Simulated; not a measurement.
C14H18F6MnO6⁺, that is Mn(dme)(tfac)2 with one electron fewer. Charge 1, multiplicity 5. Geometry PBE-D4/def2-SVP, that of the neutral sextet; atoms count from 1.

Cartesian coordinates in Å:
```
Mn -0.022 -0.048 -0.517
O -0.181 0.399 -2.752
C -0.587 -0.601 -3.687
C -0.831 1.671 -2.898
C -2.182 1.655 -2.189
O -2.012 1.181 -0.853
C -2.287 2.125 0.186
H -0.247 -0.329 -4.711
H -1.691 -0.744 -3.693
H -0.122 -1.547 -3.361
H -0.155 2.402 -2.413
H -0.944 1.927 -3.975
H -2.625 2.674 -2.203
H -2.896 0.974 -2.704
H -3.341 2.476 0.123
H -1.589 2.987 0.146
H -2.134 1.586 1.139
O 1.846 -0.666 0.235
C 2.528 -0.029 1.097
C 3.392 -0.847 2.030
C 2.489 1.392 1.261
C 1.634 2.221 0.528
C 1.686 3.742 0.760
F 1.984 4.382 -0.395
F 2.594 4.119 1.686
F 0.473 4.198 1.169
O 0.769 1.884 -0.350
H 3.794 -1.728 1.494
H 2.742 -1.223 2.849
H 4.215 -0.262 2.483
H 3.148 1.854 2.006
O -0.549 -2.012 -0.971
C -0.599 -2.963 -0.123
C -0.486 -4.365 -0.681
C -0.731 -2.792 1.285
C -0.816 -1.542 1.921
C -0.844 -1.506 3.462
F 0.352 -1.052 3.926
F -1.063 -2.716 4.027
F -1.797 -0.664 3.907
O -0.826 -0.386 1.393
H 0.534 -4.502 -1.099
H -1.195 -4.484 -1.526
H -0.672 -5.151 0.073
H -0.752 -3.689 1.916
```

Single mean-field runs in def2-TZVP are fitted with def2-universal-jkfit. The charge 1 quintet is spin-contaminated (final ⟨S²⟩ up to 6.30, 6.00 for a pure state).

Q: Estimate the Mulliken populations of the heavy atoms from the PBE0/def2-TZVP orbitals of the program.

A: 
| atom | charge (e) | spin (α − β) | d electrons |
| --- | --- | --- | --- |
| Mn1 | 0.89 | 4.42 | 5.11 |
| O2 | -0.29 | -0.01 | – |
| C3 | -0.23 | 0.00 | – |
| C4 | -0.07 | 0.00 | – |
| C5 | -0.12 | 0.00 | – |
| O6 | -0.27 | -0.01 | – |
| C7 | -0.26 | 0.00 | – |
| O18 | -0.42 | -0.07 | – |
| C19 | 0.43 | 0.01 | – |
| C20 | -0.40 | -0.02 | – |
| C21 | -0.40 | -0.02 | – |
| C22 | 0.35 | 0.02 | – |
| C23 | 0.45 | -0.02 | – |
| F24 | -0.14 | 0.00 | – |
| F25 | -0.14 | 0.00 | – |
| F26 | -0.14 | 0.00 | – |
| O27 | -0.43 | -0.13 | – |
| O32 | -0.41 | -0.15 | – |
| C33 | 0.47 | 0.01 | – |
| C34 | -0.40 | -0.02 | – |
| C35 | -0.41 | 0.00 | – |
| C36 | 0.34 | 0.01 | – |
| C37 | 0.45 | 0.00 | – |
| F38 | -0.15 | 0.00 | – |
| F39 | -0.14 | 0.00 | – |
| F40 | -0.13 | 0.00 | – |
| O41 | -0.46 | -0.01 | – |
Mulliken values depend strongly on the basis.

Q: Where does the spin sit?

A: Summed by element: Mn 4.42, O -0.39, C -0.02, H 0.00, F -0.01, of 4 unpaired in all. Largest on single atoms: Mn1 4.42, O32 -0.15, O27 -0.13.

Q: And the Mayer bond orders between heavy atoms (over 0.3)?

A: Mn1–O2 0.33 (2.28 Å); Mn1–O18 0.50 (2.11 Å); Mn1–O27 0.50 (2.10 Å); Mn1–O32 0.55 (2.08 Å); Mn1–O41 0.48 (2.10 Å); O2–C3 0.90 (1.43 Å); O2–C4 0.85 (1.44 Å); C4–C5 1.03 (1.53 Å); C5–O6 0.92 (1.43 Å); O6–C7 0.88 (1.43 Å); O18–C19 1.41 (1.27 Å); C19–C20 0.99 (1.51 Å); C19–C21 1.23 (1.43 Å); C21–C22 1.49 (1.40 Å); C22–C23 0.99 (1.54 Å); C22–O27 1.30 (1.28 Å); C23–F24 1.15 (1.35 Å); C23–F25 1.16 (1.35 Å); C23–F26 1.13 (1.36 Å); O32–C33 1.31 (1.28 Å); C33–C34 0.97 (1.51 Å); C33–C35 1.31 (1.42 Å); C35–C36 1.41 (1.41 Å); C36–C37 1.00 (1.54 Å); C36–O41 1.36 (1.27 Å); C37–F38 1.12 (1.36 Å); C37–F39 1.15 (1.35 Å); C37–F40 1.17 (1.35 Å).
